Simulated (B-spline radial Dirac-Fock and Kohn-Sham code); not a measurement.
## Core and valence levels of Rf²⁶⁺

System: Rf²⁶⁺, configuration 1s2 2s2 2p6 3s2 3p6 3d10 4s2 4p6 4d10 4f14 5s2 5p6 5d10 (predicted ground configuration); nuclear rms radius 5.9532 fm (A = 267).

Calculated with an atomic code on a B-spline grid, using relaxed Dirac-Fock hole states (ΔSCF) with Breit and QED corrections and a finite nucleus. Electron correlation is not included. Energies are counted from the vacuum level.

All terms are in eV, carry their sign (relaxation lowers the binding energy) and add up to the binding energy; ⟨r⟩ is the mean radius of the orbital in the initial state.

```csv
subshell,−ε (Koopmans),relaxation,Breit,QED,binding energy,⟨r⟩ (bohr)
1s,158753.4,-105.76,-744.79,-399.79,157503.1,0.011
2s,31911.0,-57.97,-99.52,-72.05,31681.5,0.046
2p1/2,30917.6,-64.99,-165.31,-10.74,30676.6,0.037
2p3/2,23720.9,-55.71,-78.38,-10.42,23576.3,0.049
3s,8964.2,-28.61,-21.01,-16.75,8897.8,0.121
3p1/2,8505.5,-30.58,-34.96,-3.01,8437.0,0.113
3p3/2,6779.9,-25.71,-15.62,-2.98,6735.5,0.134
3d3/2,6077.3,-29.81,-14.74,1.02,6033.8,0.115
3d5/2,5759.0,-28.32,-9.89,0.28,5721.1,0.121
4s,2979.2,-9.67,-5.43,-4.68,2959.4,0.260
4p1/2,2762.7,-10.00,-9.04,-0.74,2743.0,0.257
4p3/2,2277.2,-7.80,-3.54,-0.77,2265.1,0.295
4d3/2,1940.0,-8.32,-2.98,0.31,1929.0,0.288
4d5/2,1855.2,-7.73,-1.73,0.12,1845.9,0.298
4f5/2,1411.3,-8.98,-0.60,0.32,1402.0,0.279
4f7/2,1387.4,-8.66,-0.03,0.24,1378.9,0.284
5s,1203.1,-1.77,-1.60,-1.37,1198.3,0.516
5p1/2,1106.5,-1.74,-2.54,-0.20,1102.1,0.525
5p3/2,965.5,-1.24,-0.95,-0.22,963.1,0.590
5d3/2,815.3,-1.17,-0.71,0.09,813.5,0.617
5d5/2,792.3,-1.03,-0.39,0.04,790.9,0.636
```

For the deepest level, K (1s), the Breit terms make up -0.473 % of the binding energy, QED -0.254 % and orbital relaxation -0.067 %.

Spin-orbit splittings: 2p 7100.3 eV, 3p 1701.4 eV, 3d 312.7 eV, 4p 477.9 eV, 4d 83.11 eV, 4f 23.10 eV, 5p 139.0 eV, 5d 22.65 eV.

Going to the tabulated ground configuration of the next ion removes an electron from O5 (5d5/2), computed at 790.9 eV. NIST lists 791 ± 4 eV as the ionisation energy of this species (theoretical), +0.12 eV from the computed value, within the stated uncertainty.
